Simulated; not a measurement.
The numbers below are computed, except where a source is named.
Coulomb parameter of the 6d shell of neutral roentgenium in the model configuration [Rn] 5f14 6d9.5 7s1.5, as a second difference U = [E(n + 0.5) + E(n - 0.5) - 2 E(n)] / (0.5)^2 with all orbitals relaxed. "Bare": the charge of the atom changes with n. "Screened": the 7s shell takes up the change at fixed total charge, which measures U(6d,6d) + U(7s,7s) - 2 U(6d,7s). Code: a radial shooting solver on a logarithmic mesh with Libxc functionals. Model: scalar-relativistic Kohn-Sham, r2SCAN, spin-unpolarised, spherical densities, finite nucleus; meta-GGA in the generalised Kohn-Sham scheme; Fermi nuclear charge, rms radius 6.05 fm (estimated from 0.836 A^(1/3) + 0.57 fm).

case                   configuration  E - E(n) (eV)
start          [Rn] 5f14 6d9.5 7s1.5          0.000
bare +0.5       [Rn] 5f14 6d10 7s1.5         -2.410
bare -0.5        [Rn] 5f14 6d9 7s1.5          4.735
screened +0.5     [Rn] 5f14 6d10 7s1          0.914
screened -0.5      [Rn] 5f14 6d9 7s2         -0.826

U(bare) = 9.300 eV, U(screened by 7s) = 0.352 eV, against the Slater integral F0(6d,6d) = 13.520 eV with frozen orbitals. The step up makes a negative ion, whose loosely bound charge lowers the bare value.

Run times: 5 timed runs behind this took 0.18 to 0.19 s of wall time each (median 0.18 s), on one thread (processor not recorded).
